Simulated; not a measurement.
Species: Hs I. Configuration: [Rn] 5f14 6d6 7s2. Method: Dirac Kohn-Sham, LDA (Slater exchange, Perdew-Wang correlation), spin-unpolarised, spherical densities, finite nucleus; open shells fill j = l - 1/2 first; Fermi nuclear charge, rms radius 5.97 fm (estimated from 0.836 A^(1/3) + 0.57 fm); computed with a radial shooting solver on a logarithmic mesh with Libxc functionals.

Radial electron density D(r) = 4 pi r^2 rho(r):

r (bohr),D(r) (e/bohr)
0.0005464,29.57
0.0007464,42.43
0.00102,59.55
0.001393,81.45
0.001903,107.8
0.002621,137.6
0.003581,165.0
0.004892,184.1
0.006683,188.5
0.00913,177.2
0.01257,161.7
0.01718,165.0
0.02347,194.1
0.03206,217.0
0.0438,198.3
0.06031,179.7
0.0824,211.4
0.1126,202.8
0.1538,150.7
0.2118,167.5
0.2893,131.6
0.3953,70.07
0.54,66.62
0.7377,47.78
1.016,25.54
1.388,12.97
1.896,6.077
2.59,2.802
3.539,1.002
4.873,0.1962
6.658,0.01834
9.096,0.0006643

D(r) has 5 maxima, at r = 0.00617, 0.0328, 0.0944, 0.224, 0.515 bohr, and minima at 0.0143, 0.0575, 0.163, 0.449 bohr, inside which lie 2.21, 10.61, 30.30, 63.82 electrons.

Cost: the run behind this needed 0.17 s of wall time on one thread (processor not recorded).
